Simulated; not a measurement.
The numbers below are computed, except where a source is named.
All-electron atom: the xenon ion Xe2+ in [Kr] 4d9.75 5s2 5p4 6p0.25 (fractional occupations, a model configuration). Level of theory: Dirac Kohn-Sham, PBE, spin-unpolarised, spherical densities, finite nucleus; open shells are shared between the two j in proportion to 2j + 1; Fermi nuclear charge, rms radius 4.7859 fm (a radial shooting solver on a logarithmic mesh with Libxc functionals).

Unscreened Slater integrals over Kohn-Sham orbitals (eV). Large and small components are both included. Empty in this configuration: 5d3/2.

\begin{tabular}{lr}
integral & value \\ \hline
F0(6p3/2,6p3/2) & 4.8461 \\
F2(6p3/2,6p3/2) & 2.6586 \\
F0(6p3/2,6p1/2) & 4.9129 \\
G2(6p3/2,6p1/2) & 2.6842 \\
F0(6p3/2,5p3/2) & 6.0494 \\
F2(6p3/2,5p3/2) & 1.6669 \\
G0(6p3/2,5p3/2) & 0.33996 \\
G2(6p3/2,5p3/2) & 0.47011 \\
F0(6p3/2,5p1/2) & 6.0781 \\
G2(6p3/2,5p1/2) & 0.47552 \\
F0(6p3/2,5d3/2) & 5.7015 \\
F2(6p3/2,5d3/2) & 2.2653 \\
G1(6p3/2,5d3/2) & 1.2309 \\
G3(6p3/2,5d3/2) & 0.99602 \\
F0(6p1/2,6p1/2) & 4.9841 \\
F0(6p1/2,5p3/2) & 6.1984 \\
G2(6p1/2,5p3/2) & 0.47750 \\
F0(6p1/2,5p1/2) & 6.2284 \\
G0(6p1/2,5p1/2) & 0.34563 \\
F0(6p1/2,5d3/2) & 5.8311 \\
G1(6p1/2,5d3/2) & 1.4068 \\
F0(5p3/2,5p3/2) & 11.773 \\
F2(5p3/2,5p3/2) & 6.3799 \\
F0(5p3/2,5p1/2) & 11.989 \\
G2(5p3/2,5p1/2) & 6.4658 \\
F0(5p3/2,5d3/2) & 9.3827 \\
F2(5p3/2,5d3/2) & 4.5081 \\
G1(5p3/2,5d3/2) & 5.1721 \\
G3(5p3/2,5d3/2) & 3.2063 \\
F0(5p1/2,5p1/2) & 12.221 \\
F0(5p1/2,5d3/2) & 9.4755 \\
G1(5p1/2,5d3/2) & 4.9206 \\
F0(5d3/2,5d3/2) & 8.1151 \\
F2(5d3/2,5d3/2) & 4.2798 \\
\end{tabular}

Timing: the calculation behind this took 0.2 s on one thread (processor not recorded).
